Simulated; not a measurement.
Effect of the nuclear size on neutral mendelevium, [Rn] 5f13 7s2. Calculated with a radial shooting solver on a logarithmic mesh with Libxc functionals: Dirac Kohn-Sham, LDA (Slater exchange, Perdew-Wang correlation), spin-unpolarised, spherical densities, finite nucleus; open shells are shared between the two j in proportion to 2j + 1; Fermi nuclear charge, rms radius 5.89 fm. The rms radius is varied about that value; shifts are against it.

[
 {"rms radius (fm)": "4.7962", "total energy shift (eV)": "-304", "density at nucleus (e/bohr^3)": "1.53e+07", "1s1/2 shift (meV)": "-114000", "2s1/2 shift (meV)": "-21300", "5p1/2 shift (meV)": "-36.8", "6s1/2 shift (meV)": "-73.3", "6p1/2 shift (meV)": "-1.06", "7s1/2 shift (meV)": "-3.09", "7p1/2 (empty) shift (meV)": "2.01"},
 {"rms radius (fm)": "5.4148", "total energy shift (eV)": "-135", "density at nucleus (e/bohr^3)": "1.404e+07", "1s1/2 shift (meV)": "-50500", "2s1/2 shift (meV)": "-9420", "5p1/2 shift (meV)": "-16.4", "6s1/2 shift (meV)": "-32.5", "6p1/2 shift (meV)": "-0.480", "7s1/2 shift (meV)": "-1.37", "7p1/2 (empty) shift (meV)": "0.889"},
 {"rms radius (fm)": "5.8921", "total energy shift (eV)": "0", "density at nucleus (e/bohr^3)": "1.322e+07", "1s1/2 shift (meV)": "0.000", "2s1/2 shift (meV)": "0.000", "5p1/2 shift (meV)": "0.000", "6s1/2 shift (meV)": "0.000", "6p1/2 shift (meV)": "0.000", "7s1/2 shift (meV)": "0.000", "7p1/2 (empty) shift (meV)": "0.000"},
 {"rms radius (fm)": "6.1572", "total energy shift (eV)": "76.3", "density at nucleus (e/bohr^3)": "1.281e+07", "1s1/2 shift (meV)": "28600", "2s1/2 shift (meV)": "5330", "5p1/2 shift (meV)": "9.29", "6s1/2 shift (meV)": "18.4", "6p1/2 shift (meV)": "0.278", "7s1/2 shift (meV)": "0.772", "7p1/2 (empty) shift (meV)": "-0.503"},
 {"rms radius (fm)": "6.7523", "total energy shift (eV)": "251", "density at nucleus (e/bohr^3)": "1.2e+07", "1s1/2 shift (meV)": "94200", "2s1/2 shift (meV)": "17500", "5p1/2 shift (meV)": "30.7", "6s1/2 shift (meV)": "60.4", "6p1/2 shift (meV)": "0.930", "7s1/2 shift (meV)": "2.54", "7p1/2 (empty) shift (meV)": "-1.65"}
]

Slopes of the eigenvalues against <r^2> in GHz/fm^2, as finite differences over the two radii next to the reference (eigenvalue slopes, not the field-shift constants of lines): 1s1/2 2230000, 2s1/2 415000, 5p1/2 722, 6s1/2 1430, 6p1/2 21.3, 7s1/2 60.2, 7p1/2 (empty) -39.2.

Time and hardware: 5 timed runs behind this needed 0.24 s of wall time each, on one thread (processor not recorded).
